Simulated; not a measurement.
C8H7CoO2Se⁺, that is Co(C5H4SeMe)(CO)2 with one electron fewer. Charge 1, multiplicity 2. Geometry PBE-D4/def2-SVP, that of the neutral singlet; atoms count from 1.

```tsv
atom	x (Å)	y (Å)	z (Å)
Co1	0.463	-0.022	-1.500
C2	-0.384	-0.056	0.380
Se3	-2.174	-0.612	0.792
C4	-2.017	-0.377	2.740
C5	0.029	1.298	0.092
C6	1.428	1.253	-0.160
C7	1.898	-0.113	0.036
C8	0.787	-0.918	0.385
H9	-2.992	-0.677	3.169
H10	-1.816	0.683	2.987
H11	-1.219	-1.027	3.145
H12	-0.631	2.171	0.049
H13	2.060	2.103	-0.447
H14	2.935	-0.451	-0.085
H15	0.780	-1.994	0.591
C16	1.380	0.274	-2.935
O17	2.006	0.478	-3.895
C18	-0.829	-0.760	-2.377
O19	-1.705	-1.252	-2.965
```

Single mean-field runs in def2-TZVP are fitted with def2-universal-jkfit.

(1) Estimate the Mulliken populations from the PBE0/def2-TZVP orbitals of the program.

(2) Where does the spin sit?

(3) And the Mayer bond orders between heavy atoms (over 0.3)?

Results:

(1) 
```
atom  charge (e)  spin (α − β)  d electrons
 Co1        0.46          1.21         7.56
  C2        0.14         -0.06            –
 Se3        0.09          0.01            –
  C4       -0.42         -0.01            –
  C5       -0.20          0.03            –
  C6       -0.07         -0.06            –
  C7       -0.08         -0.02            –
  C8       -0.19         -0.02            –
  H9        0.19          0.00            –
 H10        0.17          0.00            –
 H11        0.17          0.00            –
 H12        0.20          0.00            –
 H13        0.20          0.00            –
 H14        0.19          0.00            –
 H15        0.20          0.00            –
 C16        0.02         -0.03            –
 O17        0.00         -0.01            –
 C18       -0.05         -0.02            –
 O19        0.00         -0.01            –
```
Mulliken values depend strongly on the basis.

(2) Summed by element: Co 1.21, C -0.19, Se 0.01, H 0.01, O -0.03, of 1 unpaired in all. Largest on single atoms: Co1 1.21, C2 -0.06, C6 -0.06.

(3) Co1–C2 0.42 (2.06 Å); Co1–C5 0.33 (2.11 Å); Co1–C6 0.44 (2.09 Å); Co1–C7 0.39 (2.10 Å); Co1–C8 0.36 (2.11 Å); Co1–C16 0.80 (1.73 Å); Co1–C18 0.83 (1.73 Å); C2–Se3 1.13 (1.92 Å); C2–C5 1.09 (1.44 Å); C2–C8 1.02 (1.45 Å); Se3–C4 1.00 (1.97 Å); C5–C6 1.29 (1.42 Å); C6–C7 1.04 (1.46 Å); C7–C8 1.33 (1.42 Å); C16–O17 2.39 (1.16 Å); C18–O19 2.39 (1.16 Å).
